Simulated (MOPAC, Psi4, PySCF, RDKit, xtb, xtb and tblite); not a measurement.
Two geometries of C9H16SSi, SMILES CC(C)(C)C[SiH2]c1cccs1, relaxed at GFN2-xTB with one dihedral held; other torsions can differ between them too.

Structure A

```
27

C     -2.4113    -1.2637    -0.4522
C     -1.9296     0.1739    -0.2617
C     -2.5497     1.0531    -1.3551
C     -2.3879     0.6880     1.1026
C     -0.4032     0.2524    -0.3812
Si     0.6256    -0.7939     0.8263
C      2.4277    -0.4266     0.4603
C      3.0008     0.3999    -0.4605
C      4.4118     0.4030    -0.4286
C      4.9065    -0.4279     0.5236
S      3.6550    -1.2235     1.3918
H     -2.0366    -1.6724    -1.3880
H     -2.0662    -1.8955     0.3617
H     -3.4987    -1.2991    -0.4746
H     -3.6360     1.0306    -1.2961
H     -2.2248     2.0861    -1.2475
H     -2.2555     0.7029    -2.3425
H     -2.0124     1.6936     1.2791
H     -2.0278     0.0417     1.8982
H     -3.4747     0.7159     1.1512
H     -0.1276    -0.0339    -1.3997
H     -0.1084     1.2991    -0.2704
H      0.3792    -0.4529     2.2342
H      0.4195    -2.2369     0.6398
H      2.4253     0.9943    -1.1480
H      5.0263     0.9956    -1.0833
H      5.9303    -0.6254     0.7729
```

Structure B

```
27

C      0.6110     2.3576     0.9973
C      0.2750     1.8056    -0.3878
C      1.2815     2.3618    -1.4026
C     -1.1293     2.2570    -0.7893
C      0.3761     0.2731    -0.3961
Si    -0.6994    -0.7405     0.8068
C     -2.5301    -0.5100     0.4625
C     -3.5119    -0.0465     1.2881
C     -4.7933    -0.0223     0.6976
C     -4.7790    -0.4759    -0.5816
S     -3.2018    -0.9381    -1.0793
H      1.5847     2.0006     1.3260
H     -0.1334     2.0458     1.7254
H      0.6338     3.4454     0.9765
H      1.2359     3.4486    -1.4314
H      1.0673     1.9856    -2.4009
H      2.2960     2.0704    -1.1375
H     -1.4125     1.8255    -1.7472
H     -1.8610     1.9508    -0.0461
H     -1.1673     3.3410    -0.8782
H      1.4169     0.0014    -0.2033
H      0.1581    -0.0755    -1.4095
H     -0.4861    -0.3950     2.2166
H     -0.3737    -2.1584     0.5968
H     -3.3168     0.2732     2.2968
H     -5.6811     0.3164     1.2018
H     -5.5974    -0.5693    -1.2677
```

Q: Which is lower in energy at the level PBE0-D3(BJ)/def2-SVP // GFN2-xTB (Psi4), and by how much?

A: B is lower, by 1.47 kcal/mol (dihedral C5–Si6–C7–S11: 180° in A, 60° in B).

E(B) − E(A) in kcal/mol at the other levels, on the same two geometries: GFN2-xTB (xtb and tblite) 0.01; MMFF94 // GFN2-xTB (RDKit) 1.07; PBE0/def2-SVP // GFN2-xTB (Psi4) -0.38; PBE/def2-SVP // GFN2-xTB (Psi4) -0.39; PBE-D3(BJ)/def2-SVP // GFN2-xTB (Psi4) -1.45; UFF // GFN2-xTB (RDKit) -0.87; PM3, restricted, heats of formation // GFN2-xTB (MOPAC) 1.43; PM6, restricted, heats of formation // GFN2-xTB (MOPAC) -0.31; GFN1-xTB // GFN2-xTB (xtb) -0.61; restricted B3LYP/6-31G*, spherical d, density fitting // GFN2-xTB (PySCF) 0.16; restricted Hartree-Fock/3-21G, density fitting // GFN2-xTB (PySCF) 0.04.
